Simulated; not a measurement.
Consider the ligand exchange at a Zn–N bond: `FC[NH][ZnH]` + CH₃SH → `C[S][ZnH]` + `NCF`.

Program: an electronic-structure code. Geometries: PBE0-D4/def2-TZVP. ΔE: electronic, gas phase. CCSD(T)/CBS adds triple-zeta CCSD(T) − MP2 to the extrapolated MP2 energy (def2 sets, frozen cores). This one scheme is used for every species. Scalar relativity is left out up to krypton. Each species was taken in one conformer, which may not be the lowest.

```
      species  CCSD/CBS(def2) energy (Eh)
`FC[NH][ZnH]`                 -1973.28362
        CH₃SH                  -438.21275
  `C[S][ZnH]`                 -2216.59508
        `NCF`                  -194.92656
```

**Question.** Work out ΔE.

**Answer.** ΔE = (-2216.59508) + (-194.92656) − (-1973.28362) − (-438.21275) = -0.02527 Eh = -0.69 eV. CCSD(T)/CBS gives -0.68 eV.

Largest T1 diagnostic among the species: 0.015.

In def2-TZVPP, CCSD(T) changes the Hartree–Fock value by +0.16 eV (the triples alone add +0.01 eV) and MP2 changes it by +0.16 eV. From PBE to PBE0 (25 % exact exchange), in def2-TZVPP and without D4, ΔE moves by −0.04 eV.

Wall times of runs on species here (6 to 8 atoms): PBE0-D4/def2-TZVPP single point (4 runs), 0.35 to 1.5 s each; PBE0-D4/def2-TZVP vibrational analysis (3 runs), 7.5 to 43 s each. They ran on 2 to 4 threads of various Arm Neoverse and Intel Xeon processors. The hosts were shared, so the times are rough. The program was a development build.
